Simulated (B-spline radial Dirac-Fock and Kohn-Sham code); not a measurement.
**Magnetic form factor of the 4d shell of Pu⁴⁹⁺**

System: Pu⁴⁹⁺ in the configuration [Kr] 4d9.

Model: Dirac-Fock densities. Program: an atomic code on a B-spline grid. ⟨j_K⟩ is the integral of the 4d radial density with the spherical Bessel function j_K(4πsr), s = sin θ/λ.

```
s (Å⁻¹)    ⟨j0⟩    ⟨j2⟩    ⟨j4⟩
      0  1.0000  0.0000  0.0000
   0.06  0.9971  0.0011  0.0000
   0.07  0.9961  0.0016  0.0000
   0.08  0.9949  0.0020  0.0000
    0.1  0.9921  0.0032  0.0000
   0.12  0.9886  0.0046  0.0000
   0.15  0.9822  0.0071  0.0000
   0.18  0.9745  0.0101  0.0000
   0.21  0.9654  0.0137  0.0001
   0.26  0.9475  0.0208  0.0002
   0.31  0.9260  0.0292  0.0003
   0.38  0.8907  0.0428  0.0007
   0.46  0.8435  0.0606  0.0014
   0.55  0.7831  0.0828  0.0029
   0.67  0.6937  0.1142  0.0059
    0.8  0.5902  0.1481  0.0111
   0.97  0.4538  0.1876  0.0212
   1.17  0.3052  0.2208  0.0378
   1.42  0.1561  0.2359  0.0636
```

Radial moments of the shell: ⟨r²⟩ = 0.1080, ⟨r⁴⟩ = 0.01708, ⟨r⁶⟩ = 0.003557 in powers of bohr.

Values without a named source are computed, but for edge energies of neutral atoms, which are taken from tables.
